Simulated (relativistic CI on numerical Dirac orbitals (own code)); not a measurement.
**Sensitivity of the levels of Sg67+ to α and to the nuclear radius**

Method of calculation: Dirac-Coulomb-Breit CI, orbitals from a KLI potential per configuration, derivatives by finite differences, unscaled Slater integrals, QED left out (own radial code, finite nucleus).

Configurations in the expansion (outside the closed core [Ar] 3d10): 4s²4p⁶4d³, 4s²4p⁶4d²4f, 4s²4p⁵4d⁴, 4s²4p⁶4d4f², 4s4p⁶4d⁴, 4p⁶4d⁵, 4s²4p⁶4d4f5s, 4s²4p⁶4d²5s. Levels of other configurations are missing.

With x = (α/α₀)² − 1 an excitation energy changes as ω = ω₀ + qx; K = 2q/ω₀ is the relative enhancement. Terms are leading LS components, so labels can repeat. The field-shift factor is F = δν/δ⟨r²⟩ for the transition from the lowest level.

Lowest level 4s²4p⁶4d³ ²D3/2.

```
           Level  ω₀ (cm⁻¹)   q (cm⁻¹)  F (GHz/fm²)
 4s²4p⁶4d³ ⁴F5/2     929360  1.024e+06          190
 4s²4p⁶4d³ ⁴P3/2     957453  1.023e+06          189
 4s²4p⁶4d³ ²H9/2     987053  1.017e+06          194
 4s²4p⁶4d³ ⁴P1/2     987854  1.023e+06          187
 4s²4p⁶4d³ ²G7/2     989798  1.023e+06          191
 4s²4p⁶4d³ ²D5/2    1120268  1.033e+06          193
 4s²4p⁶4d³ ⁴F7/2    1904393  2.046e+06          381
 4s²4p⁶4d³ ⁴F9/2    1935692  2.046e+06          384
 4s²4p⁶4d³ ⁴P3/2    1954845  2.051e+06          377
 4s²4p⁶4d³ ²P1/2    1972289  2.051e+06          378
 4s²4p⁶4d³ ⁴P5/2    1973088  2.048e+06          374
4s²4p⁶4d³ ²H11/2    1987847  2.043e+06          388
 4s²4p⁶4d³ ²F7/2    2029846  2.046e+06          380
 4s²4p⁶4d³ ²F5/2    2032486  2.054e+06          377
 4s²4p⁶4d³ ²D3/2    2139133  2.055e+06          385
4s²4p⁵4d⁴ ²P°3/2    2336575     222800          243
 4s²4p⁶4d³ ²G9/2    2910270  3.074e+06          572
 4s²4p⁶4d³ ²P3/2    2977381  3.077e+06          568
 4s²4p⁶4d³ ²D5/2    3028462  3.075e+06          573
4s²4p⁵4d⁴ ⁴D°5/2    3218799  1.243e+06          431
4s²4p⁵4d⁴ ⁴P°1/2    3266990  1.244e+06          425
4s²4p⁵4d⁴ ²D°3/2    3274484   1.24e+06          431
4s²4p⁵4d⁴ ²F°7/2    3276886   1.24e+06          433
```

At this charge energies of transitions that change n are usually good to better than 1 %, and those within a shell (Δn = 0) to a few per cent.

(1) Which transition from the lowest level has the largest |K|?

Results:

(1) 4s²4p⁶4d³ ⁴F5/2 at 929360 cm⁻¹, K = 2.2.
